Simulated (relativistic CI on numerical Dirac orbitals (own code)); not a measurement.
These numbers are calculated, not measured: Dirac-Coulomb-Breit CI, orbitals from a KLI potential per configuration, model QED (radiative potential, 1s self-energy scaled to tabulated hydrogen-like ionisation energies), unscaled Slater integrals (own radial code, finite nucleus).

The strongest absorption lines from the ground level of an ion, among the configurations computed and to levels below about 694 eV (vacuum wavelength in nm, gf): 1.7870 (1.6), 1.7894 (1.7), 1.7900 (0.3), 1.7944 (0.2), 1.8008 (0.23), 1.8096 (0.095), 1.8108 (0.097), 2.8703 (2.8).

Question: Which ion is it?
A. Db46+
B. Md40+
C. Md44+
D. Md42+

Answer: D. Md42+ has 59 electrons and the ground level 4s²4p⁶4d¹⁰4f¹³ ²F°7/2; the strongest line goes to 4s²4p⁶4d⁹4f¹⁴ ²D5/2. The pattern of lines fixes the number of electrons, and along that sequence the line energies rise steadily with the charge (about as its square where n changes within one kind of shell, about linearly where n is kept but much faster in heavy ions where fine structure, which grows about as Z⁴, sets the gap, and irregularly where shells cross), which fixes Z. Configurations outside the model, such as inner-shell arrays, can give stronger lines. At this charge energies of transitions that change n are usually good to better than 1 %, and those within a shell (Δn = 0) to a few per cent.

LS names give the leading component of a level, which can be under half, so a name can repeat, a term be missing and a line seem to break the LS rules.

Timing: the run behind this took 1.2 s (wall time) on one thread (processor not recorded).
